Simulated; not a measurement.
Consider the redistribution: `B[SiH](F)Cl` + `C#CO[SiH2]Br` → `BO[SiH2]Br` + `C#C[SiH](F)Cl`.

Calculated with an electronic-structure code (gas phase, PBE0-D4/def2-TZVP geometries, no zero-point term in ΔE). CBS: MP2 limit from def2 TZ/QZ plus the TZ coupled-cluster correction, frozen cores. For Br outer-core shells are correlated without core-valence functions, which leaves a few kJ/mol of doubt a bond. Scalar relativity is left out up to krypton. Each species was taken in one conformer, which may not be the lowest.

`B[SiH](F)Cl`:

```xyz
7

B     0.497   -0.016    1.119
Si   -0.291   -0.199   -0.708
F    -1.773   -0.789   -0.713
Cl   -0.374    1.776   -1.284
H     1.682    0.057    1.252
H    -0.199    0.116    2.079
H     0.459   -0.945   -1.744
```

`C#CO[SiH2]Br`:

```xyz
8

C     1.925    1.277    0.331
C     1.172    0.347    0.402
O     0.366   -0.664    0.486
Si   -1.129   -0.595   -0.266
Br   -2.091   -2.517    0.167
H     2.602    2.093    0.276
H    -1.914    0.507    0.324
H    -0.930   -0.447   -1.721
```

`BO[SiH2]Br`:

```xyz
8

B    -1.207   -0.583    0.856
O    -0.408    0.446    0.493
Si    0.747    0.547   -0.677
Br    2.731    0.189    0.225
H    -1.146   -1.627    0.260
H    -1.962   -0.411    1.768
H     0.521   -0.483   -1.714
H     0.723    1.921   -1.211
```

`C#C[SiH](F)Cl`:

```xyz
7

C    -0.933   -1.722    0.364
C    -0.400   -0.666    0.134
Si    0.384    0.934   -0.165
F    -0.025    1.443   -1.610
Cl    2.404    0.724   -0.109
H    -1.403   -2.659    0.564
H    -0.028    1.945    0.821
```

| species | CCSD(T)/CBS(def2) energy (Eh) |
| --- | --- |
| `B[SiH](F)Cl` | -875.32432 |
| `C#CO[SiH2]Br` | -3015.47100 |
| `BO[SiH2]Br` | -2964.89003 |
| `C#C[SiH](F)Cl` | -926.02177 |

(1) Work out ΔE.

(2) What do rigid-rotor, harmonic-oscillator terms from PBE0-D4/def2-TZVP frequencies (298.15 K, 1 bar) make of the CCSD(T)/CBS value? (Estimate.)

Largest T1 diagnostic among the species: 0.012.

## Answers

(1) ΔE = (-2964.89003) + (-926.02177) − (-875.32432) − (-3015.47100) = -0.11648 Eh = -305.8 kJ/mol.

(2) The program gave: ΔZPE = +6.0 kJ/mol, ΔH = -300.9 kJ/mol, ΔS = -7 J/(mol·K), ΔG = -298.7 kJ/mol. Modes under 50 cm⁻¹ make the entropy rough.

At CCSD(T), def2-SVP lies +4.5 kJ/mol from the extrapolated value and def2-TZVPP +1.5 kJ/mol. From PBE to PBE0 (25 % exact exchange), in def2-TZVPP and without D4, ΔE moves by −6.7 kJ/mol. Leaving LDA and LC-ωPBE aside and taking each functional with its dispersion term where it has one, the values, not all of them listed here, spread over 28.7 kJ/mol, from B2PLYP to revPBE-D4.

Wall-clock times of runs on species here (7 to 8 atoms): revPBE-D4/def2-TZVPP single point (4 runs), 1.3 to 1.6 s each; PBE-D4/def2-TZVPP single point (4 runs), 1.8 to 2.1 s each; PBE0-D4/def2-TZVPP single point (4 runs), 2.1 to 2.8 s each; CCSD(T)/def2-SVP single point (4 runs), 1.6 to 6.5 s each; CCSD(T)/def2-TZVPP single point (4 runs), 35 s to 2.3 min each; PBE0-D4/def2-TZVP vibrational analysis (4 runs), 67 s to 2.1 min each. They ran on 2 to 4 threads of Arm Neoverse V1 or Arm Neoverse V2 (where recorded). Some hosts were shared, so the times are rough. The program was a development build.
